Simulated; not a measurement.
Results of a calculation; reference values are marked as such.
Numerical settings for the francium ion Fr77+, [Ne]. Code: a radial shooting solver on a logarithmic mesh with Libxc functionals. Model: Dirac Kohn-Sham, PBEsol, spin-unpolarised, spherical densities, finite nucleus; Fermi nuclear charge, rms radius 5.6951 fm. The defaults (mesh step 0.008 in ln r, mesh end at 40 bohr or more with all orbitals vanishing there, Anderson mixing 0.5 over 9 steps, residual threshold near 1e-9 with the energy settled to 1e-9 hartree or 1e-11 of itself, here a cap of 95 iterations) give E = -15954.9051 hartree and 2p3/2 at -22178 eV in 13 iterations. Run on one thread of a shared host, so times are rough (Arm Neoverse V2): 0.03 s of CPU time, 0.03 s wall, 13 iterations on 2189 mesh points. Changes against that run (0 stands for a change within the tolerance of the run):

setting                    iterations  converged  E (mhartree)  e(2p3/2) (meV)  CPU (s)
mesh step in ln r 0.02             13        yes             0               0     0.02
mesh step in ln r 0.08             95         no     -7.07e+05        -1.1e+06      0.1
mesh step in ln r 0.005            13        yes             0               0     0.05
mesh end (bohr) 12                 13        yes             0               0     0.03
mesh end (bohr) 8                  13        yes             0               0     0.03
residual threshold 1e-16           95         no             0               0     0.13
residual threshold 1e-05            7        yes             0          -0.232     0.02
mixing 0.01                        21        yes             0               0     0.04
linear mixing, mixing 0.2          95         no             0               0     0.15
linear mixing, mixing 0.8          16        yes             0               0     0.03
mixing history 3                   10        yes             0               0     0.02
iteration cap 5                     5         no             0           +66.7     0.01

No run marked as converged misses the energy by more than 1 mhartree. A mesh that ends early acts as a hard wall.
